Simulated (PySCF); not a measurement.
Computed magnetic data of one metal complex (SC-NEVPT2 in the d shell, PySCF, with spin-orbit coupling):

| T / K | χT / cm³ K mol⁻¹ | μeff / μB |
| --- | --- | --- |
| 2 | 0.364 | 1.71 |
| 5 | 0.364 | 1.71 |
| 10 | 0.364 | 1.71 |
| 20 | 0.365 | 1.71 |
| 30 | 0.365 | 1.71 |
| 50 | 0.366 | 1.71 |
| 75 | 0.367 | 1.71 |
| 100 | 0.368 | 1.72 |
| 150 | 0.370 | 1.72 |
| 200 | 0.371 | 1.72 |
| 250 | 0.373 | 1.73 |
| 300 | 0.375 | 1.73 |

Powder magnetisation at 2 K: 0.16 μB at 0.5 T, 0.32 μB at 1 T, 0.57 μB at 2 T, 0.75 μB at 3 T, 0.92 μB at 5 T, 0.97 μB at 7 T.

Question: Which of these complexes, all computed at model or optimised geometries, gave the data?
A. V(CH3)4 (d1, tetrahedral)
B. TiF3 (d1, trigonal planar)
C. CuF2 (d9, linear)
D. [TiF5]2- (d1, square pyramidal)

Answer: A. V(CH3)4 (d1, tetrahedral) has NEVPT2: 2S+1 = 2, 1.73 μB at 300 K, 1.71 μB at 10 K, 0.97 μB at 7 T. The others: [TiF5]2- (d1, square pyramidal) has NEVPT2: 2S+1 = 2, 1.83 μB at 300 K, 0.44 μB at 10 K, 0.04 μB at 7 T; CuF2 (d9, linear) has NEVPT2: 2S+1 = 2, 2.33 μB at 300 K, 2.22 μB at 10 K, 1.27 μB at 7 T; TiF3 (d1, trigonal planar) has NEVPT2: 2S+1 = 2, 1.76 μB at 300 K, 1.67 μB at 10 K, 0.94 μB at 7 T.

The d shell alone is too small an active space for V(CH3)4 (an active orbital has only 0.64 squared overlap with the free ion's shell): its levels, fitted parameters, g values and moments show what this model gives and aren't sound predictions.

Time and hardware: 4 timed runs behind this (inputs of 3 to 17 atoms) took 1.4 to 12 s of wall time each, on one thread of Arm Neoverse V1 or Intel Xeon 6975P-C. The hosts were shared with other jobs, which can slow a run.
